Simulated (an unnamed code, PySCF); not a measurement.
Gas-phase reaction (SMILES): CC(F)F + 2 C (CH4) → CC (C2H6) + 2 CF (CH3F) [fluoromethane]; bond separation energy.

Each molecule is optimised on its own at B3LYP-D3(BJ)/def2-TZVP (unnamed code). Valence correlation only, unless marked. No spin-orbit coupling. Non-relativistic. CBS marks a two-point X^-3 extrapolation of the correlation energy; Hartree-Fock from the larger set. [CCSD(T)-MP2]/basis is that difference in the basis named. Thermal terms are rigid-rotor harmonic-oscillator values from B3LYP-D3(BJ) frequencies (unnamed code or PySCF) at 298.15 K and 1 atm. 1 Eh = 627.5095 kcal/mol.

| species | E, RI-MP2/CBS(cc-pVTZ,cc-pVQZ)+[CCSD(T)-MP2]/cc-pVTZ (unnamed code) (Eh) | E, PBE-D3(BJ)/def2-TZVPD (unnamed code + dftd3) (Eh) | H - E (Eh) | G - E (Eh) |
|---|---|---|---|---|
| CC(F)F | -278.09201 | -278.13958 | 0.06550 | 0.03354 |
| C (CH4) | -40.46125 | -40.46420 | 0.04840 | 0.02728 |
| CC (C2H6) | -79.71807 | -79.73427 | 0.07887 | 0.05302 |
| CF (CH3F) | -139.63110 | -139.65003 | 0.04297 | 0.01769 |

Work out ΔE and ΔH, ΔG, ΔS and the equilibrium constant at 298.15 K at the first level, then ΔH at the second.


1. ΔE = [(-79.71807) + 2×(-139.63110)] - [(-278.09201) + 2×(-40.46125)] = 0.03424 Eh = 21.5 kcal/mol at RI-MP2/CBS(cc-pVTZ,cc-pVQZ)+[CCSD(T)-MP2]/cc-pVTZ.
2. The terms H - E add up to 0.00251 Eh, so ΔH = (0.03424 + (0.00251))×627.5095 = 23.1 kcal/mol.
3. The terms G - E add up to 0.00030 Eh, so ΔG = 21.7 kcal/mol, and ΔS = (0.00251 - (0.00030))×627509.5/298.15 = 4.7 cal/(mol K).
4. log10 K = -ΔG/(RT ln 10) = -15.9, with RT ln 10 = 1.3642 kcal/mol.
5. At PBE-D3(BJ)/def2-TZVPD the same steps give ΔE = 21.1 and ΔH = 22.7 kcal/mol, a shift of -0.4 from the first level.
6. Tabulated enthalpies of formation (CC(F)F -118.8 kcal/mol, CRC Handbook; C (CH4) -17.8 kcal/mol, ATcT 1.112; CC (C2H6) -20.0 kcal/mol, ATcT 1.112; CF (CH3F) -56.5 kcal/mol, ATcT 1.112) give ΔH = 21.4, so the two levels lie +1.7 and +1.3 kcal/mol from the tables; the tables hold anharmonic motion, scalar relativity, which both levels lack, and core correlation, which the frozen-core level lacks. The CRC value for CC(F)F is older and not checked against later work. It may itself be off by as much as these differences, so they don't show which level is better.
